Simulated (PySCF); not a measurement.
## Bonding in `N#CC[C@@H]([SiH3])CCl`

Species: C4H8ClNSi.
Numbering: `[N:1]#[C:2][CH2:3][C@@H:4]([SiH3:5])[CH2:6][Cl:7]` (hydrogens: H8, H9 on C3; H10 on C4; H11, H12, H13 on Si5; H14, H15 on C6)

Structure used (GFN2-xTB), in Å, numbered top down from 1:
```xyz
15
C4H8ClNSi angstrom
N      2.422    1.298   -0.889
C      1.839    0.706   -0.103
C      1.092   -0.047    0.868
C     -0.330   -0.361    0.374
Si    -1.339    1.238    0.041
C     -0.285   -1.231   -0.864
Cl     0.463   -2.829   -0.520
H      1.050    0.529    1.796
H      1.635   -0.979    1.063
H     -0.826   -0.928    1.169
H     -0.720    1.989   -1.044
H     -1.334    2.005    1.287
H     -2.701    0.838   -0.309
H      0.317   -0.777   -1.651
H     -1.285   -1.443   -1.240
```

Bond orders from the PBE0/pcSseg-1 density (PySCF). The structure is a single GFN2-xTB conformer in the gas phase; no vibrational or solvent corrections.

Task: How far do the computed orders between heavy atoms stray from the drawn ones?

Result: The largest departure is 0.152, at C4–Si5 (drawn single, 0.848). Drawn single, order below 0.88: C4–Si5 (0.848).

Task: Set the Mayer orders of the bonds beside their lengths.

Result: 
| bond | drawn as | length (Å) | Mayer order |
| --- | --- | --- | --- |
| N1–C2 | triple | 1.144 | 3.029 |
| C2–C3 | single | 1.439 | 1.005 |
| C3–C4 | single | 1.537 | 1.014 |
| C4–Si5 | single | 1.921 | 0.848 |
| C4–C6 | single | 1.514 | 1.014 |
| C6–Cl7 | single | 1.797 | 0.974 |
| C3–H8 | single | 1.093 | 0.924 |
| C3–H9 | single | 1.096 | 0.909 |
| C4–H10 | single | 1.095 | 0.927 |
| Si5–H11 | single | 1.458 | 0.949 |
| Si5–H12 | single | 1.463 | 0.948 |
| Si5–H13 | single | 1.462 | 0.945 |
| C6–H14 | single | 1.090 | 0.924 |
| C6–H15 | single | 1.089 | 0.939 |

Task: Sum the orders of all bonds at each heavy atom with more than one neighbour and set the sums beside the valence in the SMILES.

Result: C2 4.034 (drawn 4), C3 3.852 (drawn 4), C4 3.803 (drawn 4), Si5 3.690 (drawn 4), C6 3.851 (drawn 4). Orders between atoms that aren't bonded are not in these sums.

For a closed shell the Mayer order of atoms A and B is Σ (PS)μν (PS)νμ over the basis functions μ on A and ν on B, with P the density and S the overlap matrix.

The PBE0/pcSseg-1 NMR shielding run behind this (15 atoms in its input) took 46 s on one thread of Arm Neoverse N1, with a peak memory of 0.79 GiB. The host was shared, so the time is rough.
